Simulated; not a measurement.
Values are calculated unless marked as measured or tabulated.
Species: Kr+. Configuration: [Ar] 3d10 4s1 4p5 5s1 (not the ground configuration). Level of theory: Dirac Kohn-Sham, BLYP, spin-unpolarised, spherical densities, finite nucleus; open shells fill j = l - 1/2 first; Fermi nuclear charge, rms radius 4.1884 fm (a radial shooting solver on a logarithmic mesh with Libxc functionals).

Unscreened Slater integrals over Kohn-Sham orbitals (hartree). Large and small components are both included.

F0(5s1/2,5s1/2): 0.21783
F0(5s1/2,4p3/2): 0.27152
G1(5s1/2,4p3/2): 0.023661
F0(5s1/2,4p1/2): 0.27215
G1(5s1/2,4p1/2): 0.022645
F0(5s1/2,4s1/2): 0.27644
G0(5s1/2,4s1/2): 0.013689
F0(4p3/2,4p3/2): 0.51367
F2(4p3/2,4p3/2): 0.26920
F0(4p3/2,4p1/2): 0.51849
G2(4p3/2,4p1/2): 0.27147
F0(4p3/2,4s1/2): 0.55184
G1(4p3/2,4s1/2): 0.36705
F0(4p1/2,4p1/2): 0.52348
F0(4p1/2,4s1/2): 0.55804
G1(4p1/2,4s1/2): 0.37479
F0(4s1/2,4s1/2): 0.60127

Timing: the run behind this needed 0.15 s on one thread (processor not recorded).
